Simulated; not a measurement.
The numbers below are computed, except where a source is named.
Species: neutral darmstadtium. Configuration: [Hg] 5f14 6p5 6d10 7s1 (a chosen configuration; the ground configuration is not known).

Level of theory: scalar-relativistic Kohn-Sham, r2SCAN, spin-polarised, spherical densities, finite nucleus; open shells are filled with parallel spins first (spin-orbit coupling, left out, can overturn this in heavy ions); meta-GGA in the generalised Kohn-Sham scheme; Fermi nuclear charge, rms radius 6.05 fm (estimated from 0.836 A^(1/3) + 0.57 fm) (a radial shooting solver on a logarithmic mesh with Libxc functionals).

Energy parts (eV):
part                       energy
total                 -1215757.57
kinetic                1584176.08
electron-nucleus      -3217848.22
Hartree                 435837.15
exchange-correlation    -17922.58

Orbitals (lengths in bohr, moments of r in powers of bohr; <r^-3> diverges for s and p1/2):
orbital  occ.  eigenvalue (eV)  <r^-3>
1s up       1        -183104.9       -
1s down     1        -183104.8       -
2s up       1        -36982.64       -
2s down     1        -36982.59       -
2p up       3        -28147.48  106500
2p down     3        -28147.40  106500
3s up       1        -9876.361       -
3s down     1        -9876.308       -
3p up       3        -7507.429   27840
3p down     3        -7507.376   27840
3d up       5        -6007.856    2504
3d down     5        -6007.793    2504
4s up       1        -2796.617       -
4s down     1        -2796.500       -
4p up       3        -2028.074    8027
4p down     3        -2027.966    8027
4d up       5        -1454.652   679.6
4d down     5        -1454.530   679.6
4f up       7        -914.8510   158.8
4f down     7        -914.7329   158.8
5s up       1        -709.0373       -
5s down     1        -708.7344       -
5p up       3        -456.8026    2225
5p down     3        -456.5699    2224
5d up       5        -249.7126   166.0
5d down     5        -249.4443   166.1
6s up       1        -122.1492       -
6s down     1        -120.9842       -
5f up       7         -59.0696   27.34
5f down     7         -58.6085   27.45
6p up       3         -55.9612   420.7
6p down     2         -54.6818   420.7
7s up       1          -8.8859       -
7s down     0          -7.6620       -
6d up       5          -7.0279   16.08
6d down     5          -5.9351   15.86

The highest occupied level is 6d down at -5.935 eV. The configuration is held as typed, so some empty levels lie below it. Summed over all electrons, <r^2> = 78.83 bohr^2, which gives a Langevin (diamagnetic) susceptibility term of -62.4 x 10^-6 cm^3/mol. The density falls to 0.001 e/bohr^3 at r = 4.36 bohr. The electron density at the nucleus is 3.361e+07 e/bohr^3 (large components only).

Timing: the run behind this needed 0.5 s of wall time on one thread (processor not recorded).
